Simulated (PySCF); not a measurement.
# The first ionisation energy along the 6p block

Calculated with PySCF 2.14 from differences of total energies of unrestricted determinants, without spin-orbit coupling. Values in eV. The last column holds reference values (NIST; (s) semi-empirical, (t) theoretical, else measured). Unmarked ones compare directly (S terms, centres of terms, or small fine structure); those marked * lie between the lowest fine-structure levels and include a spin-orbit shift.

```tsv
element	configurations	LDA	PBE	r2SCAN	MP2 (valence)	SCS-MP2 (valence)	CCSD(T) (valence)	reference
Tl (aug-cc-pVTZ-PP with one added diffuse shell each of d, f type with ECP60MDF, ECP)	[Xe] 4f14 5d10 6s2 6p1 → [Xe] 4f14 5d10 6s2	5.581	5.422	5.499	5.180	5.162	5.240	5.464
Pb (aug-cc-pVTZ-PP with one added diffuse shell each of d, f type with ECP60MDF, ECP)	[Xe] 4f14 5d10 6s2 6p2 → [Xe] 4f14 5d10 6s2 6p1	7.163	6.980	7.095	6.832	6.769	6.886	7.417 *
Bi (aug-cc-pVTZ-PP with one added diffuse shell each of d, f type with ECP60MDF, ECP)	[Xe] 4f14 5d10 6s2 6p3 → [Xe] 4f14 5d10 6s2 6p2	8.761	8.576	8.767	8.571	8.456	8.603	7.286 *
Po (aug-cc-pVTZ-PP with one added diffuse shell each of d, f type with ECP60MDF, ECP)	[Xe] 4f14 5d10 6s2 6p4 → [Xe] 4f14 5d10 6s2 6p3	8.602	8.303	8.249	7.900	7.956	8.050	8.418 *
At (aug-cc-pVTZ-PP with one added diffuse shell each of d, f type with ECP60MDF, ECP)	[Xe] 4f14 5d10 6s2 6p5 → [Xe] 4f14 5d10 6s2 6p4	10.259	9.953	9.930	9.696	9.700	9.767	9.318 *
Rn (aug-cc-pVTZ-PP with one added diffuse shell each of d, f type with ECP60MDF, ECP)	[Rn] → [Xe] 4f14 5d10 6s2 6p5	11.923	11.621	11.679	11.545	11.486	11.518	10.748 *
```

For Pb, Bi, Po, At a determinant mixes LS terms or the coupling is close to jj, so these rows are model values.

"Valence" correlates the outer s and p shells and, in groups 3 to 12 and the f block, the outer d or f shell, open or full, or the next shell where the ion has no valence electron left; the wider scheme adds the next inner shell.
